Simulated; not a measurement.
Compare A (`[SiH3]CC([SiH3])Cl`) with its isomer B (`C[SiH](C)[SiH2]Cl`).

Gas-phase electronic energies from the program, PBE0-D4/def2-TZVP geometries. CBS: MP2 limit from def2 TZ/QZ plus the TZ coupled-cluster correction, frozen cores. Functionals use def2-TZVPP. Each species was taken in one conformer, which may not be the lowest.

A:

```xyz
14

Si   -1.642    0.955    0.413
C    -0.522    0.288   -0.953
C     0.929    0.110   -0.557
Si    1.274   -1.196    0.770
Cl    1.915   -0.389   -1.992
H    -0.995    2.115    1.082
H    -2.923    1.396   -0.198
H    -1.932   -0.083    1.436
H    -0.939   -0.660   -1.309
H    -0.589    0.989   -1.792
H     1.358    1.065   -0.247
H     0.690   -2.487    0.327
H     0.640   -0.781    2.051
H     2.737   -1.322    0.967
```

B:

Z-matrix (Å, degrees):
```
C
Si 1 1.874
H 1 1.093 2 110.5
H 1 1.093 2 110.6 3 -119.8
H 1 1.092 2 111.3 3 120.1
C 2 1.874 1 111.6 3 62.2
Si 2 2.342 1 108.9 3 -58.1
H 2 1.494 1 109.9 3 -175.7
H 6 1.093 2 110.5 1 -62.1
H 6 1.093 2 110.6 1 57.6
H 6 1.092 2 111.3 1 177.8
Cl 7 2.076 2 107.2 1 60.6
H 7 1.487 2 113.6 1 178.5
H 7 1.487 2 113.6 1 -57.3
```

(1) Which isomer does CCSD(T)/CBS put lower? Give the gap. (Best estimate.)

(2) Give E(B) − E(A) in kcal/mol with CCSD(T)/def2-TZVPP, PBE0-D4, MP2/def2-TZVPP, B2PLYP, HF/def2-TZVPP, r2SCAN-D4, CCSD/def2-TZVPP. (Best estimate.)

Largest T1 diagnostic: 0.011.

Answers

(1) Computed: B, by 51.6 kcal/mol.

(2) The program gave: CCSD(T)/def2-TZVPP -50.7, PBE0-D4 -54.0, MP2/def2-TZVPP -51.3, B2PLYP -52.1, HF/def2-TZVPP -52.6, r2SCAN-D4 -54.2, CCSD/def2-TZVPP -51.3. None reverses the order clearly.

The D4 term adds +1.0 kcal/mol with B3LYP and +0.4 kcal/mol with PBE0; it sums over pairs of atoms, weighted by their polarisabilities, and B3LYP, whose exchange is more repulsive, gets the larger term. From PBE to PBE0 (25 % exact exchange), in def2-TZVPP and without D4, E(B) − E(A) moves by −0.8 kcal/mol.

B3LYP here is the variant with VWN-RPA as its local correlation; programs differ in this.

Wall-clock times of runs on species here (14 atoms): PBE0-D4/def2-TZVPP single point (2 runs), 1.8 to 3.5 s each; r2SCAN-D4/def2-TZVPP single point (2 runs), 2.5 to 3.6 s each; CCSD(T)/def2-TZVPP single point (2 runs), 3.8 to 4.2 s each; PBE0-D4/def2-TZVP relaxation (2 runs), 13 to 20 s each. They ran on one NVIDIA H100 GPU, with 2 threads of AMD EPYC 7R13. The hosts and some GPUs were shared with other jobs. The program was a development build.
